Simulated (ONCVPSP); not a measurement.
## thulium ONCV: all-electron and pseudo phase curves

* Element: Tm (Z = 69)
* Generator: ONCVPSP 4.0.1
* Type: optimised norm-conserving Vanderbilt (ONCV)
* Functional: PBE
* Relativity: scalar-relativistic
* Frozen core: [Kr] 4d10
* Valence charge: 23
* Reference configuration: 4f13 5s2 5p6 6s2
* Partial waves: 5s+6s: rc 1.80 bohr, ncon 3, nbas 6, qcut 6.4 1/bohr, 2 projectors; 5p: rc 1.90 bohr, ncon 4, nbas 7, qcut 8.2 1/bohr, 2 projectors, debl 3.8 Ha; d scattering state at 0.35 Ha: rc 1.85 bohr, ncon 4, nbas 8, qcut 5.1 1/bohr, 2 projectors, debl 1.2 Ha; 4f: rc 1.00 bohr, ncon 5, nbas 9, qcut 14.7 1/bohr, 1 projector
* Local potential: polynomial inside 0.70 bohr (lpopt 1, dvloc0 0 Ha)
* Core correction: Teter function, fcfact 2, rcfact 1.7

In the d channel the program set the typed energies aside and used 0.050, 1.250 Ha.

The phase is arctan(r·R′/R) of the radial function R(r), unwrapped; energies in Ha, scanned from -3 to 5 Ha. A pole is an energy at which the radial function vanishes at the test radius. The pseudo phase is shifted by a multiple of π to meet the all-electron one at the reference energy, and phase errors are pseudo minus all-electron; the curves can meet again beyond the range given. Levels narrower than the energy grid can be missing from the lists of poles.

Q: For each channel, where are the poles, and over which energies does the pseudopotential scatter like the atom?

A:

```json
{"channel": "s", "radius (bohr)": "1.83", "reference energy (Ha)": "-0.14", "poles, all-electron": "-1.40", "poles, pseudo": "-1.40", "unbroken range about the reference energy with phases within 0.05 rad": "the whole range", "phase error 1 Ha above the reference energy (rad)": "-0.000"}
{"channel": "p", "radius (bohr)": "1.93", "reference energy (Ha)": "-0.99", "poles, all-electron": "-0.24", "poles, pseudo": "-0.24, 0.68", "unbroken range about the reference energy with phases within 0.05 rad": "below 0.6", "phase error 1 Ha above the reference energy (rad)": "-0.001"}
{"channel": "d", "radius (bohr)": "1.88", "reference energy (Ha)": "0.05", "poles, all-electron": "1.90", "poles, pseudo": "1.90", "unbroken range about the reference energy with phases within 0.05 rad": "below 4.1", "phase error 1 Ha above the reference energy (rad)": "-0.000"}
{"channel": "f", "radius (bohr)": "1.02", "reference energy (Ha)": "-0.11", "poles, all-electron": "1.38", "poles, pseudo": "1.44", "unbroken range about the reference energy with phases within 0.05 rad": "below 3.6", "phase error 1 Ha above the reference energy (rad)": "+0.005"}
```

Note: ghosts flagged at negative energy: s at -336.6 eV; GHOST(+) flagged for p at 17.9 eV, d at 167.7 eV. A true bound ghost makes a file unfit for plane-wave use.

Phases in the d channel:

```
E (Ha)  all-electron  pseudo
 -2.98         1.271   1.270
 -2.76         1.253   1.253
 -2.54         1.232   1.232
 -2.32         1.208   1.208
 -2.10         1.178   1.178
 -1.88         1.141   1.141
 -1.66         1.093   1.093
 -1.44         1.031   1.030
 -1.22         0.945   0.944
 -1.00         0.820   0.819
 -0.78         0.630   0.629
 -0.56         0.335   0.335
 -0.34        -0.082  -0.082
 -0.12        -0.523  -0.523
  0.10        -0.859  -0.859
  0.32        -1.078  -1.078
  0.54        -1.222  -1.222
  0.76        -1.321  -1.321
  0.98        -1.393  -1.393
  1.20        -1.449  -1.449
  1.42        -1.494  -1.494
  1.64        -1.532  -1.532
  1.86        -1.566  -1.566
  2.08        -1.596  -1.597
  2.30        -1.626  -1.626
  2.52        -1.655  -1.655
  2.74        -1.685  -1.686
  2.96        -1.716  -1.718
  3.18        -1.752  -1.756
  3.40        -1.794  -1.800
  3.62        -1.846  -1.857
  3.84        -1.913  -1.935
  4.06        -2.007  -2.050
  4.28        -2.146  -2.243
  4.50        -2.372  -2.602
  4.72        -2.749  -3.214
  4.94        -3.274  -3.810
```

The ONCVPSP run behind this took 6.9 s (wall time) on one thread (processor not recorded).
